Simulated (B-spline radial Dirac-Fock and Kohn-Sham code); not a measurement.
Auger decay of the 4p3/2 hole in Th⁴⁺

System: the Th⁴⁺ ion, [Xe] 4f14 5d10 6s2 6p6, inside a Watson sphere of charge -4 and radius 2.2 Å (a model of the Madelung potential; inside it an electron's potential energy is raised by 26.2 eV).

Input file task.json (cfg lists n, l and occupation; rrms is the nuclear radius in fm):

```json
{"items": [{
  "Z": 90,
  "q": 4,
  "cfg": [[1, 0, 2], [2, 0, 2], [2, 1, 6], [3, 0, 2], [3, 1, 6], [3, 2, 10], [4, 0, 2], [4, 1, 6], [4, 2, 10], [4, 3, 14], [5, 0, 2], [5, 1, 6], [5, 2, 10], [6, 0, 2], [6, 1, 6]],
  "A": 232,
  "rrms": 5.7848,
  "watson": [-4, 2.2],
  "do": ["binding", "quiet", "decay"],
  "holes": ["K", "L1", "L2", "L3", "M1", "M2", "M3", "M4", "M5", "N1", "N2", "N3", "N4", "N5", "N6", "N7"]
}]}
```

Command: `python xray_run.py task.json out`

Level of theory: a relativistic independent-particle model: LDA orbitals of the hole state, radiative multipoles to third order, Auger rates from the Coulomb interaction with a continuum orbital, Dirac-Fock energies; a radial atomic solver. Kinetic energies are configuration averages from the vacuum level; the two-hole energies are estimated from single-hole states.

```tsv
transition	kinetic energy (eV)	width (meV)	share (%)
N3-N5O2	11.74	1200	12.6
N3-N4O3	22.22	520	5.4
N3-N5O3	60.11	1370	14.3
N3-N4O4	120.1	172	1.8
N3-N4O5	126.9	270	2.8
N3-N5O4	157.3	1180	12.4
N3-N5O5	164.9	1430	14.9
N3-N5P1	214.8	227	2.4
N3-N5P2	236.8	211	2.2
N3-N5P3	246.7	228	2.4
N3-N7O1	294.1	189	2.0
N3-N7O2	357.5	156	1.6
N3-N6O3	396.4	510	5.3
N3-N7O3	405.8	621	6.5
N3-N7O5	510.5	106	1.1
N3-O3O5	660.5	105	1.1
```

Coster-Kronig rates are the weakest part of this model and often come out 1.5 to 2.5 times too large. The listed channels hold 89 % of the non-radiative rate. Summed by principal shells, of 9.57 eV in all: NNO 83.3 %, NNP 10.7 %, NOO 4.1 %, NNN 1.0 %, NOP 0.9 %.

Values without a named source are computed, but for edge energies of neutral atoms, which are taken from tables.
